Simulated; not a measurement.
Reactions of CH3BClFZn, SMILES `B[CH](Cl)[Zn][F]`.

Computed with an electronic-structure code on PBE0-D4/def2-TZVP structures; ΔE is electronic, products minus reactants. CCSD(T)/CBS is the MP2 limit (def2-TZVPP, def2-QZVPP) plus CCSD(T) − MP2 in def2-TZVPP, frozen cores. This one scheme is used for every species. Functionals use def2-TZVPP. B3LYP here is the variant with VWN-RPA as its local correlation; programs differ in this. Elements past krypton have def2 core potentials. For Sb outer-core shells are correlated without core-valence functions, which leaves a few kJ/mol of doubt a bond. Scalar relativity is left out up to krypton. Each species was taken in one conformer, which may not be the lowest. Close contacts that the SMILES don't draw, and that count in the energies: Cl···B 2.15 Å in `BC(F)Cl`.

| reaction | CCSD/CBS(def2) (eV) | r2SCAN-D4 (eV) | B3LYP-D4 (eV) | CCSD(T)/CBS(def2) (eV) |
| --- | --- | --- | --- | --- |
| `B[CH](Cl)[Zn][F]` + `N[SiH3]` → `BN[SiH3]` + `[F][Zn][CH2]Cl` | -1.02 | -0.92 | -1.03 | -0.98 |
| `B[CH](Cl)[Zn][F]` + `N[SiH]([SiH3])S` → `BN[SiH]([SiH3])S` + `[F][Zn][CH2]Cl` | -1.05 | -0.95 | -1.06 | -1.02 |
| `B[CH](Cl)[Zn][F]` + H–F → `BC(F)Cl` + `[F][ZnH]` | 1.05 | 0.80 | 0.81 | 1.06 |
| `B[CH](Cl)[Zn][F]` + `C[SiH2]CF` → `BC[SiH2]CF` + `[F][Zn][CH2]Cl` | 0.24 | 0.33 | 0.27 | 0.28 |
| `B[CH](Cl)[Zn][F]` + `C#CS` → `BSC#C` + `[F][Zn][CH2]Cl` | -0.07 | -0.28 | -0.07 | -0.16 |
| `B[CH](Cl)[Zn][F]` + `[SiH3][SbH2]` → `[BH2][SbH][SiH3]` + `[F][Zn][CH2]Cl` | 0.24 | 0.38 | 0.33 | 0.27 |
| `B[CH](Cl)[Zn][F]` + `CCl` → `[F][Zn][CH2]Cl` + `BCCl` | 0.42 | 0.53 | 0.44 | 0.48 |
| `B[CH](Cl)[Zn][F]` + `N=C(O)Cl` → `BOC(=N)Cl` + `[F][Zn][CH2]Cl` | -0.62 | -0.44 | -0.60 | -0.57 |

Largest T1 diagnostic: 0.018, for `[F][ZnH]`.

Wall-clock times of runs on species here (2 to 13 atoms): PBE0-D4/def2-TZVPP single point (19 runs), 0.15 to 6 s each; PBE0-D4/def2-TZVP vibrational analysis (17 runs), 1.2 s to 3.9 min each. They ran on 2 to 4 threads of various AMD EPYC, Arm Neoverse and Intel Xeon processors (where recorded). Some hosts were shared with other jobs. The program was a development build.
